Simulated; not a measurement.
Reactions of CH7AlN2O (`C[NH][Al]([NH2])[OH]`).

Calculated with an electronic-structure code (gas phase, PBE0-D4/def2-TZVP geometries, no zero-point term in ΔE). CCSD(T)/CBS is the MP2 limit (def2-TZVPP, def2-QZVPP) plus CCSD(T) − MP2 in def2-TZVPP, frozen cores. This one scheme is used for every species. DFT in def2-TZVPP. def2 core potentials past Kr. For Ge, Te outer-core shells are correlated without core-valence functions, which leaves a few kJ/mol of doubt a bond. Scalar relativity is left out up to krypton. Each species was taken in one conformer, which may not be the lowest.

```
                                                                       reaction  MP2/CBS(def2) (kcal/mol)  ωB97M-V (kcal/mol)  PBE0-D4 (kcal/mol)  CCSD(T)/CBS(def2) (kcal/mol)
`C[NH][Al]([NH2])[OH]` + `[GeH3][TeH]` → `C[Te][GeH3]` + `[NH2][Al]([NH2])[OH]`                     -14.9               -11.2               -10.9                         -13.1
             `C[NH][Al]([NH2])[OH]` + ethane → `C[CH2][Al]([NH2])[OH]` + CH₃NH₂                      22.7                21.4                20.9                          22.2
                   `C[NH][Al]([NH2])[OH]` + H–F → `[NH2][Al]([OH])[F]` + CH₃NH₂                     -24.0               -25.0               -23.9                         -24.3
     `C[NH][Al]([NH2])[OH]` + `C=C(O)Cl` → `C=C(Cl)OC` + `[NH2][Al]([NH2])[OH]`                      -0.6                -0.6                 0.1                          -0.8
                 `C[NH][Al]([NH2])[OH]` + CH₄ → `[CH3][Al]([NH2])[OH]` + CH₃NH₂                      20.5                19.1                18.6                          19.9
```

Largest T1 diagnostic: 0.012, for `[NH2][Al]([OH])[F]`.

Wall-clock times of runs on species here (2 to 13 atoms): PBE0-D4/def2-TZVPP single point (13 runs), 0.15 to 4 s each; PBE0-D4/def2-TZVP vibrational analysis (11 runs), 1.2 s to 2.7 min each. They ran on 2 to 4 threads of various Arm Neoverse and Intel Xeon processors (where recorded). Some hosts were shared, so the times are rough. The program was a development build.
